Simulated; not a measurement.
Si, 14 electrons, occupied as [Ne] 3s2 4p2 (not the ground configuration).

Calculated with a radial shooting solver on a logarithmic mesh with Libxc functionals: Dirac Kohn-Sham, LDA (Slater exchange, Perdew-Wang correlation), spin-unpolarised, spherical densities, finite nucleus; open shells fill j = l - 1/2 first; Fermi nuclear charge, rms radius 3.1224 fm.

Energy parts (hartree):
total: -288.30705
kinetic: 288.88848
electron-nucleus: -684.52338
Hartree: 126.60845
exchange-correlation: -19.28060

Orbitals (lengths in bohr, moments of r in powers of bohr; <r^-3> diverges for s and p1/2; r(max) is where P^2 peaks):
| orbital | occ. | eigenvalue (hartree) | <r^-3> | <r^2> | <r> | r(max) |
|---|---|---|---|---|---|---|
| 1s1/2 | 2 | -65.79885 | - | 0.01678 | 0.1116 | 0.07284 |
| 2s1/2 | 2 | -5.52749 | - | 0.3883 | 0.5698 | 0.4557 |
| 2p1/2 | 2 | -3.95964 | - | 0.3628 | 0.5359 | 0.3856 |
| 2p3/2 | 4 | -3.93579 | 48.10 | 0.3656 | 0.5382 | 0.3872 |
| 3s1/2 | 2 | -0.71935 | - | 4.481 | 1.973 | 1.695 |
| 4p1/2 | 2 | -0.07194 | - | 52.28 | 6.804 | 6.126 |
| 4p3/2 | 0 | -0.07169 | 0.4937 | 52.45 | 6.815 | 6.137 |

The highest occupied level is 4p1/2 at -1.957 eV. Summed over all electrons, <r^2> = 116.5 bohr^2, which gives a Langevin (diamagnetic) susceptibility term of -92.3 x 10^-6 cm^3/mol. The electron density at the nucleus is 1894 e/bohr^3. The density falls to 0.001 e/bohr^3 at r = 5.23 bohr.

Time and hardware: the run behind this took 0.09 s of wall time on one thread (processor not recorded).
